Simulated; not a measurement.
Values are calculated unless marked as measured or tabulated.
Coulomb parameter of the 6d shell of the rutherfordium ion Rf2+ in the model configuration [Rn] 5f14 6d1 7s1, as a second difference U = [E(n + 0.25) + E(n - 0.25) - 2 E(n)] / (0.25)^2 with all orbitals relaxed. "Bare": the charge of the atom changes with n. "Screened": the 7s shell takes up the change at fixed total charge, which measures U(6d,6d) + U(7s,7s) - 2 U(6d,7s). Level of theory: scalar-relativistic Kohn-Sham, PBE, spin-unpolarised, spherical densities, finite nucleus; Fermi nuclear charge, rms radius 5.95 fm (estimated from 0.836 A^(1/3) + 0.57 fm) (a radial shooting solver on a logarithmic mesh with Libxc functionals).

case                      configuration  E - E(n) (eV)
start                 [Rn] 5f14 6d1 7s1          0.000
bare +0.25         [Rn] 5f14 6d1.25 7s1         -3.992
bare -0.25         [Rn] 5f14 6d0.75 7s1          4.565
screened +0.25  [Rn] 5f14 6d1.25 7s0.75          0.602
screened -0.25  [Rn] 5f14 6d0.75 7s1.25         -0.583

U(bare) = 9.177 eV, U(screened by 7s) = 0.301 eV, against the Slater integral F0(6d,6d) = 10.796 eV with frozen orbitals.

Timing: 5 timed runs behind this took 0.15 s of wall time each, on one thread (processor not recorded).
